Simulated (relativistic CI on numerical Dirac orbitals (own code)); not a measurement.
**Level scheme of Th XIV**

Calculated at this level of theory: Dirac-Coulomb-Breit CI, KLI orbitals optimised for each configuration, model QED, unscaled Slater integrals (own radial code, finite nucleus).

Configurations in the expansion (outside the closed core [Kr] 4d10 4f14): 5s2 5p6 5d9, 5s2 5p6 5d8 5f, 5s2 5p5 5d10, 5s2 5p6 5d8 6s, 5s2 5p6 5d8 6p, 5s2 5p6 5d8 5g, 5s 5p6 5d10, 5s2 5p6 5d7 6s 6p, 5s2 5p5 5d9 5f, 5s2 5p6 5d7 5f 6s, 5s2 5p6 5d8 6d, 5s2 5p6 5d8 7s, 5s2 5p5 5d9 5g, 5s2 5p6 5d8 7p, 5s2 5p5 5d9 6s, 5s2 5p6 5d8 6f, 5s 5p6 5d9 5f, 5s2 5p6 5d7 5g 6p, 5s2 5p6 5d8 8p, 5s2 5p6 5d8 7f, 5s2 5p6 5d8 8f, 5s2 5p5 5d9 6d, 5s2 5p5 5d9 7s, 5s 5p6 5d8 6s 6p, 5s2 5p6 5d7 6s2, 5s2 5p6 5d6 5f 6s2, 5s2 5p6 5d6 6s2 6p, 5s2 5p6 5d6 5g 6s2. Double excitations out of closed p, d and f shells are left out; levels of such configurations are missing from the list, as are those of other unlisted configurations, and high levels can miss mixing partners.

The lowest level is 5s2 5p6 5d9 2D_5/2, with 100 % of that term; Hund's rules for 5s2 5p6 5d9 give 2D with J = 5/2, in agreement.

```tsv
No.	Configuration	Term	J	E (cm⁻¹)	%	Next component (%)	Lifetime (s)	jj configuration (%)
1	5s2 5p6 5d9	2D	5/2	0	100			5d5/2^5 (100)
2	5s2 5p6 5d9	2D	3/2	59264	100		2.98e-04	5d3/2^3 5d5/2^6 (100)
3	5s2 5p6 5d8 6s	4F	9/2	526035	92	8 2G	1.71e-05	5d5/2^4 6s (97)
4	5s2 5p6 5d8 6s	2F	7/2	537318	54	36 4F	7.68e-07	5d5/2^4 6s (96)
5	5s2 5p6 5d8 6s	2D	5/2	544293	46	44 4P	2.11e-06	5d5/2^4 6s (99)
6	5s2 5p6 5d8 6s	2D	3/2	548760	52	24 2P	9.29e-07	5d5/2^4 6s (97)
7	5s2 5p6 5d8 6s	4P	1/2	575207	54	35 2S	1.37e-06	5d5/2^4 6s (92)
8	5s2 5p6 5d8 6s	4F	7/2	585967	64	35 2F	9.20e-07	5d3/2^3 5d5/2^5 6s (97)
9	5s2 5p6 5d8 6s	4F	5/2	586429	75	18 2F	2.38e-06	5d3/2^3 5d5/2^5 6s (98)
10	5s2 5p6 5d8 6s	4P	3/2	600260	64	25 4F	4.42e-06	5d3/2^3 5d5/2^5 6s (96)
11	5s2 5p6 5d8 6s	4P	5/2	602041	42	39 2F	7.44e-07	5d3/2^3 5d5/2^5 6s (99)
12	5s2 5p6 5d8 6s	2P	3/2	610068	56	26 4P	5.22e-07	5d3/2^3 5d5/2^5 6s (94)
13	5s2 5p6 5d8 6s	2G	9/2	612539	92	8 4F	8.79e-07	5d3/2^3 5d5/2^5 6s (97)
14	5s2 5p6 5d8 6s	2G	7/2	614405	88	11 2F	9.27e-07	5d3/2^3 5d5/2^5 6s (99)
15	5s2 5p6 5d8 6s	2P	1/2	615783	74	24 4P	3.99e-07	5d3/2^3 5d5/2^5 6s (97)
16	5s2 5p6 5d8 6s	4F	3/2	653178	43	42 2D	1.01e-06	5d3/2^2 5d5/2^6 6s (93)
17	5s2 5p6 5d8 6s	2F	5/2	656776	39	36 2D	5.84e-07	5d3/2^2 5d5/2^6 6s (98)
18	5s2 5p6 5d8 6p	4D°	7/2	695571	52	21 2F°	2.16e-10	5d5/2^4 6p1/2 (96)
19	5s2 5p6 5d8 6s	2S	1/2	698326	63	21 4P	5.57e-07	5d3/2^2 5d5/2^6 6s (94)
20	5s2 5p6 5d8 6p	2G°	9/2	699919	40	29 4G°	2.28e-10	5d5/2^4 6p1/2 (96)
21	5s2 5p6 5d8 6p	2D°	3/2	709660	30	28 2P°	2.06e-10	5d5/2^4 6p1/2 (95)
22	5s2 5p6 5d8 6p	2F°	5/2	712333	38	27 2D°	2.19e-10	5d5/2^4 6p1/2 (97)
23	5s2 5p6 5d8 6p	2P°	1/2	738640	51	32 4D°	2.36e-10	5d5/2^4 6p1/2 (88)
24	5s2 5p6 5d8 6p	4G°	7/2	752993	55	17 2G°	1.51e-10	5d3/2^3 5d5/2^5 6p1/2 (94)
25	5s2 5p6 5d8 6p	4F°	5/2	753355	34	30 4D°	6.85e-11	5d3/2^3 5d5/2^5 6p1/2 (90)
26	5s2 5p5 5d10	2P°	3/2	754225	49	29 5s2 5p6 5d8 5f 2P°	1.06e-09	5p3/2^3 (49)
27	5s2 5p6 5d8 6p	4D°	3/2	762474	25	16 2D°	1.20e-10	5d3/2^3 5d5/2^5 6p1/2 (73)
28	5s2 5p6 5d8 5f	4D°	5/2	764355	30	26 4F°	2.40e-10	5d5/2^4 5f5/2 (88)
29	5s2 5p6 5d8 5f	4F°	7/2	765998	50	22 4D°	5.19e-10	5d5/2^4 5f5/2 (75)
30	5s2 5p6 5d8 6p	4P°	1/2	767444	53	26 4D°	2.63e-10	5d3/2^3 5d5/2^5 6p1/2 (87)
```

Energies count from the lowest computed level; ° marks odd parity; lifetimes are radiative, by E1, M1, E2, M2, E3 decay to levels of this space only. Filled j subshells are mostly left out of the jj labels.

The mean weight of the leading LS term, summed over parents, in these 30 levels is 57 %, and that of the leading jj configuration (from the same eigenvectors) 92 %, so jj coupling describes them better and the LS labels are nominal.

At this charge transitions that keep the count of f electrons are usually good to a few per cent. Terms inside the open d or f shell come out 10 to 20 % too wide with unscaled integrals. Levels and lines within the n = 5 or 6 shells can be off by up to 10 % or somewhat more, and those that change n by about 2 %, since core polarisation is missing. Levels that differ in their count of f electrons can be misplaced by several ten thousand cm⁻¹, since the correlation energy of f electrons is missing or only estimated; rates across such gaps can be off by orders of magnitude.

LS names give the leading component of a level, which can be under half, so a name can repeat, a term be missing and a line seem to break the LS rules.

Cost: the run behind this needed 8.9 s of wall time on one thread of Arm Neoverse N1. The host was shared with other jobs, which can slow a run.
